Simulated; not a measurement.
`CC(C)BCl` + CH₃OH → `COBCl` + propane at 298.15 K and 1 bar (ligand exchange at a B–C bond).

Calculated with an electronic-structure code (gas phase, PBE0-D4/def2-TZVP geometries, no zero-point term in ΔE). CCSD(T)/CBS is the MP2 limit (def2-TZVPP, def2-QZVPP) plus CCSD(T) − MP2 in def2-TZVPP, frozen cores. This one scheme is used for every species. Each species was taken in one conformer, which may not be the lowest.

```json
{"species": "`CC(C)BCl`", "CCSD(T)/CBS energy (Eh)": "-603.58867", "H − E (kJ/mol)": "301.9", "S (J/(mol·K))": "346.2"}
{"species": "CH₃OH", "CCSD(T)/CBS energy (Eh)": "-115.61712", "H − E (kJ/mol)": "146.3", "S (J/(mol·K))": "238.2"}
{"species": "`COBCl`", "CCSD(T)/CBS energy (Eh)": "-600.27977", "H − E (kJ/mol)": "165.6", "S (J/(mol·K))": "302.8"}
{"species": "`CCC`", "CCSD(T)/CBS energy (Eh)": "-118.98051", "H − E (kJ/mol)": "285.9", "S (J/(mol·K))": "268.4"}
```

H − E and S are ideal-gas, rigid-rotor, harmonic terms from PBE0-D4/def2-TZVP, for one conformer and one mirror image of each species. 1 Eh = 2625.50 kJ/mol, R = 8.31446 J/(mol·K).

Q: By hand: ΔE, ΔH, ΔS and ΔG.

A: ΔE = (-600.27977) + (-118.98051) − (-603.58867) − (-115.61712) = -0.05449 Eh = -143.1 kJ/mol. Δ(H − E) = 165.6 + 285.9 − 301.9 − 146.3 = 3.3, so ΔH = -139.8 kJ/mol. ΔS = 302.8 + 268.4 − 346.2 − 238.2 = -13.2 J/(mol·K). ΔG = -139.8 − 298.15 × (-13.2)/1000 = -135.9 kJ/mol.

Q: By hand: the equilibrium constant, and the temperature at which ΔG would vanish if ΔH and ΔS stayed fixed.

A: log₁₀ K = −ΔG/(RT ln 10) = 23.8. ΔG = 0 at ΔH/ΔS = 10591 K, far beyond where these terms or the molecules hold.

The number of gas molecules stays the same, so ΔS is small and ΔH decides. A doubt of 5 kJ/mol in ΔE shifts log₁₀ K by 0.9 here. Other conformers and mirror images would add mixing entropy, several J/(mol·K) or more a flexible species. Modes under 60 cm⁻¹, often nearly free rotors, make the harmonic entropy too high. These are equilibria of isolated gas molecules and say nothing of rates. Largest T1 diagnostic: 0.012 (customary marks: 0.02 for closed shells, 0.045 for open ones).

Wall-clock times of runs on species here (6 to 13 atoms): PBE0-D4/def2-TZVPP single point (4 runs), 1.2 to 3.2 s each on 2 to 4 threads; PBE0-D4/def2-TZVP relaxation (4 runs), 6 to 49 s each on 2 to 4 threads; MP2/def2-QZVPP single point (3 runs), 17 to 30 s each on 2 to 4 threads; CCSD(T)/def2-TZVPP single point (4 runs), 6.5 s to 3.3 min each on 2 to 4 threads; CCSD(T)/def2-QZVPP single point, 87 s on 2 threads; PBE0-D4/def2-TZVP vibrational analysis (4 runs), 29 s to 3.2 min each on 2 to 4 threads. The processor was Arm Neoverse V1 (where recorded). Some hosts were shared with other jobs. The program was a development build.
